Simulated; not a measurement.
Reactions of C4H8Si (`C#CCC[SiH3]`).

Gas-phase electronic energies from the program, PBE0-D4/def2-TZVP geometries. CCSD(T)/CBS is the MP2 limit (def2-TZVPP, def2-QZVPP) plus CCSD(T) − MP2 in def2-TZVPP, frozen cores. This one scheme is used for every species. Elements past krypton have def2 core potentials. For Cd outer-core shells are correlated without core-valence functions, which leaves a few kJ/mol of doubt a bond. One conformer a species, not always the lowest.

(1) Order these by ΔE at CCSD(T)/CBS, lowest first. (Best estimate.)
A. `C#CCC[SiH3]` + `[OH][Cd][F]` → `[F][Cd][O][SiH3]` + `C#CCC`
B. `C#CCC[SiH3]` + H–F → `C#CCCF` + SiH₄
C. `C#CCC[SiH3]` + H₂ → `CC[SiH3]` + acetylene
D. `C#CCC[SiH3]` + `N=C(N)F` → `N=C(N)[SiH3]` + `C#CCCF`
E. `C#CCC[SiH3]` + H₂ → `C#CCC` + SiH₄
F. `C#CCC[SiH3]` → `C#CC[SiH2]C`
G. `C#CCC[SiH3]` → `C#C[SiH2]CC`
H. `C#CCC[SiH3]` + `CC=N` → `N=C[SiH3]` + `C#CCCC`

Largest T1 diagnostic: 0.017, for `[OH][Cd][F]`.

Answers

(1) A (-1.18 eV), G (-0.64 eV), F (-0.54 eV), C (-0.41 eV), E (-0.32 eV), H (+0.26 eV), D (+0.62 eV), B (+0.80 eV).

Wall-clock times of runs on species here (2 to 13 atoms): PBE0-D4/def2-TZVPP single point (17 runs), 0.05 to 6 s each; PBE0-D4/def2-TZVP vibrational analysis (14 runs), 0.15 s to 4.4 min each. They ran on 2 to 4 threads of various Arm Neoverse processors (where recorded). Some hosts were shared with other jobs. The program was a development build.
